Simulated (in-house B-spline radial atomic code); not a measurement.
## Binding energies in neutral flerovium

NIST's tabulated ground configuration is [Rn] 5f14 6d10 7s2 7p2; each binding energy is the energy of the ion with one electron taken from that subshell, relaxed, less that of the parent. All numbers are computed (Dirac-Kohn-Sham B3LYP, spherical fractional occupations; Fermi nucleus of rms radius 6.10357 fm) with a B-spline radial code for spherical atoms, not measured. Energies include first-order Breit, QED and recoil terms.

Caution: exact exchange at fractional occupations of open shells leaves self-interaction of up to several eV.

```json
{"subshell": "3s", "X-ray name": "M1", "binding energy (eV)": "11128.5", "-ε (eV)": "11128.9", "relaxation (eV)": "-56.2"}
{"subshell": "3p1/2", "X-ray name": "M2", "binding energy (eV)": "10638.1", "-ε (eV)": "10634.7", "relaxation (eV)": "-63.4"}
{"subshell": "3p3/2", "X-ray name": "M3", "binding energy (eV)": "7742.5", "-ε (eV)": "7717.2", "relaxation (eV)": "-51.1"}
{"subshell": "3d3/2", "X-ray name": "M4", "binding energy (eV)": "6969.2", "-ε (eV)": "6925.0", "relaxation (eV)": "-63.4"}
{"subshell": "3d5/2", "X-ray name": "M5", "binding energy (eV)": "6486.1", "-ε (eV)": "6438.9", "relaxation (eV)": "-60.5"}
{"subshell": "4s", "X-ray name": "N1", "binding energy (eV)": "3226.1", "-ε (eV)": "3219.0", "relaxation (eV)": "-22.5"}
{"subshell": "4p1/2", "X-ray name": "N2", "binding energy (eV)": "2979.6", "-ε (eV)": "2972.3", "relaxation (eV)": "-23.2"}
{"subshell": "4p3/2", "X-ray name": "N3", "binding energy (eV)": "2149.8", "-ε (eV)": "2134.8", "relaxation (eV)": "-20.8"}
{"subshell": "4d3/2", "X-ray name": "N4", "binding energy (eV)": "1765.2", "-ε (eV)": "1747.3", "relaxation (eV)": "-21.6"}
{"subshell": "4d5/2", "X-ray name": "N5", "binding energy (eV)": "1633.9", "-ε (eV)": "1614.6", "relaxation (eV)": "-21.3"}
{"subshell": "4f5/2", "X-ray name": "N6", "binding energy (eV)": "1130.3", "-ε (eV)": "1106.8", "relaxation (eV)": "-23.7"}
{"subshell": "4f7/2", "X-ray name": "N7", "binding energy (eV)": "1091.7", "-ε (eV)": "1067.6", "relaxation (eV)": "-23.7"}
{"subshell": "5s", "X-ray name": "O1", "binding energy (eV)": "862", "-ε (eV)": "855.3", "relaxation (eV)": "-10.9"}
{"subshell": "5p1/2", "X-ray name": "O2", "binding energy (eV)": "749.5", "-ε (eV)": "742.9", "relaxation (eV)": "-10.8"}
{"subshell": "5p3/2", "X-ray name": "O3", "binding energy (eV)": "509.4", "-ε (eV)": "500.4", "relaxation (eV)": "-10.3"}
{"subshell": "5d3/2", "X-ray name": "O4", "binding energy (eV)": "344.6", "-ε (eV)": "335.3", "relaxation (eV)": "-9.8"}
{"subshell": "5d5/2", "X-ray name": "O5", "binding energy (eV)": "311", "-ε (eV)": "301.3", "relaxation (eV)": "-9.8"}
{"subshell": "6s", "X-ray name": "P1", "binding energy (eV)": "170.8", "-ε (eV)": "165.4", "relaxation (eV)": "-6.3"}
{"subshell": "6p1/2", "X-ray name": "P2", "binding energy (eV)": "128.7", "-ε (eV)": "123.4", "relaxation (eV)": "-6.0"}
{"subshell": "5f5/2", "X-ray name": "-", "binding energy (eV)": "113.9", "-ε (eV)": "104.7", "relaxation (eV)": "-8.8"}
{"subshell": "5f7/2", "X-ray name": "-", "binding energy (eV)": "106.6", "-ε (eV)": "97.3", "relaxation (eV)": "-8.9"}
{"subshell": "6p3/2", "X-ray name": "P3", "binding energy (eV)": "75.88", "-ε (eV)": "70.24", "relaxation (eV)": "-5.77"}
{"subshell": "6d3/2", "X-ray name": "-", "binding energy (eV)": "26.15", "-ε (eV)": "21.16", "relaxation (eV)": "-4.97"}
{"subshell": "6d5/2", "X-ray name": "-", "binding energy (eV)": "21.77", "-ε (eV)": "16.80", "relaxation (eV)": "-4.90"}
{"subshell": "7s", "X-ray name": "-", "binding energy (eV)": "20.07", "-ε (eV)": "16.49", "relaxation (eV)": "-3.69"}
{"subshell": "7p", "X-ray name": "-", "binding energy (eV)": "6.69", "-ε (eV)": "3.88", "relaxation (eV)": "-2.83"}
```

Relaxation = -ε minus the binding energy without Breit, QED and recoil terms. With a density functional, K lines can miss by some tenths of a per cent, more in light atoms.

Emission lines follow as differences of binding energies, with λ = 12398.42 eV·Å / E:

```csv
line,holes,energy (eV),wavelength (Å)
M5-N7,3d5/2 → 4f7/2,5394.4,2.2984
M4-N6,3d3/2 → 4f5/2,5838.9,2.1234
```

Question: What does it cost to remove both a 3p3/2 and a 4d3/2 electron?

Answer: 9569.6 eV, which is 61.8 eV more than the two single binding energies together.

Question: What does it cost to remove both a 4f5/2 and a 5d3/2 electron?

Answer: 1501.9 eV, which is 27.01 eV more than the two single binding energies together.

Question: What does it cost to remove both a 4s and a 5f5/2 electron?

Answer: 3364.1 eV, which is 24.08 eV more than the two single binding energies together.

Cost: 36 timed runs behind this took 2.1 to 2.4 s of wall time each (median 2.1 s), on one thread (processor not recorded).
